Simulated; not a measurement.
Task: Es V, configuration [Rn] 5f9. All-electron calculation, scalar-relativistic Kohn-Sham, LDA (Slater exchange, Perdew-Zunger correlation), spin-polarised, spherical densities, finite nucleus; open shells are filled with parallel spins first (spin-orbit coupling, left out, can overturn this in heavy ions); Fermi nuclear charge, rms radius 5.85 fm (estimated from 0.836 A^(1/3) + 0.57 fm). Program: a radial shooting solver on a logarithmic mesh with Libxc functionals. Some entries of the table are withheld. Estimate them.

| orbital | occ. | eigenvalue (hartree) | r(max) (bohr) | <1/r> (bohr^-1) |
|---|---|---|---|---|
| 1s down | 1 | -5105.773 | 0.007072 | 140.7 |
| 1s up | 1 | -5105.773 | 0.007072 | 140.7 |
| 2s up | 1 | -984.0877 | 0.04300 | 33.23 |
| 2s down | 1 | -984.0860 | 0.04300 | 33.23 |
| 2p up | 3 | -795.5091 | 0.03757 | 26.55 |
| 2p down | 3 | -795.5074 | 0.03757 | 26.55 |
| 3s up | 1 | -255.5056 | 0.1224 | 12.15 |
| 3s down | 1 | -255.4791 | 0.1224 | 12.16 |
| 3p up | 3 | -204.0306 | 0.1270 | 10.31 |
| 3p down | 3 | -204.0029 | 0.1270 | 10.31 |
| 3d up | 5 | -164.1994 | 0.1042 | 9.472 |
| 3d down | 5 | -164.1767 | 0.1041 | 9.473 |
| 4s up | 1 | -69.05363 | 0.2714 | 5.331 |
| 4s down | 1 | -69.03421 | 0.2714 | 5.330 |
| 4p up | 3 | -52.28298 | 0.2937 | 4.591 |
| 4p down | 3 | -52.26492 | 0.2937 | 4.591 |
| 4d up | 5 | -37.12702 | 0.2962 | 4.143 |
| 4d down | 5 | -37.10710 | 0.2962 | 4.143 |
| 4f up | 7 | -21.69431 | 0.2533 | 3.805 |
| 4f down | 7 | -21.66667 | 0.2534 | 3.806 |
| 5s up | 1 | -17.20657 | 0.5529 | 2.466 |
| 5s down | 1 | -17.12551 | 0.5524 | 2.471 |
| 5p up | 3 | -11.82483 | 0.6186 | 2.100 |
| 5p down | 3 | -11.72588 | 0.6178 | 2.105 |
| 5d up | 5 | -6.64652 | 0.6901 | 1.766 |
| 5d down | 5 | -6.53544 | 0.6889 | 1.769 |
| 6s up | 1 | -3.82151 | 1.148 | (1) |
| 6s down | 1 | -3.72959 | 1.152 | (2) |
| 6p up | 3 | -2.48651 | 1.375 | (3) |
| 6p down | 3 | -2.42071 | 1.385 | (4) |
| 5f up | 7 | -1.90260 | 0.8351 | 1.255 |
| 5f down | 2 | -1.79675 | 0.8349 | 1.244 |

Result: 
(1) 6s up <1/r> (bohr^-1): 1.071
(2) 6s down <1/r> (bohr^-1): 1.063
(3) 6p up <1/r> (bohr^-1): 0.8519
(4) 6p down <1/r> (bohr^-1): 0.8405

Timing: the run behind this took 0.3 s (wall time) on one thread (processor not recorded).
